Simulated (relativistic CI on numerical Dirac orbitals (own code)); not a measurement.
# Sensitivity of the levels of Fl75+ to α and to the nuclear radius

Method of calculation: Dirac-Coulomb-Breit CI, KLI orbitals optimised for each configuration, derivatives by finite differences, unscaled Slater integrals, QED left out (own radial code, finite nucleus).

Configuration list (outside the closed core [Ar] 3d10): 4s²4p⁶4d³, 4s²4p⁶4d²4f, 4s²4p⁶4d4f², 4s²4p⁵4d⁴, 4s4p⁶4d⁴, 4s²4p⁶4d4f5s, 4s²4p⁶4d²5s, 4p⁶4d⁵. Levels of other configurations are missing.

With x = (α/α₀)² − 1 an excitation energy changes as ω = ω₀ + qx; K = 2q/ω₀ is the relative enhancement. Terms are leading LS components, so labels can repeat. The field-shift factor is F = δν/δ⟨r²⟩ for the transition from the lowest level.

Lowest level 4s²4p⁶4d³ ²D3/2.

```csv
Level,ω₀ (cm⁻¹),q (cm⁻¹),K,F (GHz/fm²)
4s²4p⁶4d³ ⁴F5/2,1353701,1.482e+06,2.19,495
4s²4p⁶4d³ ⁴P3/2,1384355,1.482e+06,2.14,494
4s²4p⁶4d³ ²H9/2,1415573,1.474e+06,2.08,502
4s²4p⁶4d³ ⁴P1/2,1417990,1.482e+06,2.09,491
4s²4p⁶4d³ ²G7/2,1420022,1.48e+06,2.08,497
4s²4p⁶4d³ ²D5/2,1566016,1.493e+06,1.91,502
4s²4p⁵4d⁴ ²P°3/2,2627398,280000,0.213,602
4s²4p⁶4d³ ⁴F7/2,2757322,2.965e+06,2.15,992
4s²4p⁶4d³ ⁴F9/2,2791770,2.963e+06,2.12,997
4s²4p⁶4d³ ⁴P3/2,2813956,2.97e+06,2.11,987
4s²4p⁶4d³ ²P1/2,2833145,2.969e+06,2.1,990
4s²4p⁶4d³ ⁴P5/2,2833251,2.967e+06,2.09,981
4s²4p⁶4d³ ²H11/2,2848176,2.959e+06,2.08,1000
4s²4p⁶4d³ ²F7/2,2895295,2.964e+06,2.05,993
4s²4p⁶4d³ ²F5/2,2900215,2.972e+06,2.05,987
4s²4p⁶4d³ ²D3/2,3017967,2.974e+06,1.97,1000
4s²4p⁵4d⁴ ⁴D°5/2,3928978,1.758e+06,0.895,1090
4s²4p⁵4d⁴ ⁴P°1/2,3981534,1.759e+06,0.883,1080
4s²4p⁵4d⁴ ²D°3/2,3988877,1.755e+06,0.88,1090
4s²4p⁵4d⁴ ²F°7/2,3992275,1.753e+06,0.878,1100
4s²4p⁵4d⁴ ⁴F°9/2,3993991,1.75e+06,0.876,1100
4s²4p⁵4d⁴ ²H°11/2,4023790,1.742e+06,0.866,1100
4s²4p⁵4d⁴ ²F°7/2,4042976,1.758e+06,0.87,1100
```

At this charge energies of transitions that change n are usually good to better than 1 %, and those within a shell (Δn = 0) to a few per cent.
